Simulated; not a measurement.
Consider the redistribution: `[NH2][Ga]([F])[Cl]` + `C=C([SiH3])Br` → `[NH2][Ga]([Cl])[Br]` + `C=C(F)[SiH3]`.

Isolated molecules relaxed with PBE0-D4/def2-TZVP; ΔE leaves out vibrations. CCSD(T)/CBS is the MP2 limit (def2-TZVPP, def2-QZVPP) plus CCSD(T) − MP2 in def2-TZVPP, frozen cores. Functionals use def2-TZVPP. For Br, Ga outer-core shells are correlated without core-valence functions, which leaves a few kJ/mol of doubt a bond. Scalar relativity is left out up to krypton. Each species was taken in one conformer, which may not be the lowest.

| level | ΔE (kcal/mol) |
| --- | --- |
| PBE0-D4 | -5.7 |
| SCS-MP2/def2-TZVPP | -0.7 |
| CCSD(T)/def2-TZVPP | -2.4 |
| HF/def2-QZVPP | -7.2 |

(1) What does CCSD(T)/CBS give? (Best estimate.)

Largest T1 diagnostic among the species: 0.013.

## Answers

(1) Computed: -2.9 kcal/mol. The listed levels differ from it by -2.8, 2.2, 0.5, -4.3 kcal/mol.

From PBE to PBE0 (25 % exact exchange), in def2-TZVPP and without D4, ΔE moves by −0.9 kcal/mol. In def2-TZVPP, CCSD(T) changes the Hartree–Fock value by +5.4 kcal/mol (the triples alone add +0.7 kcal/mol) and MP2 changes it by +7.8 kcal/mol.

CCSD(T)/CBS has its own doubt, a few kJ/mol and more with outer-core shells, so smaller differences from it don't rank the levels.

Wall-clock times of runs on species here (6 to 9 atoms): PBE0-D4/def2-TZVPP single point (4 runs), 2.1 to 3.5 s each; PBE0-D4/def2-TZVP vibrational analysis (3 runs), 69 s to 1.9 min each. They ran on 2 to 4 threads of Arm Neoverse V1 or Arm Neoverse V2 (where recorded). Some hosts were shared, so the times are rough. The program was a development build.
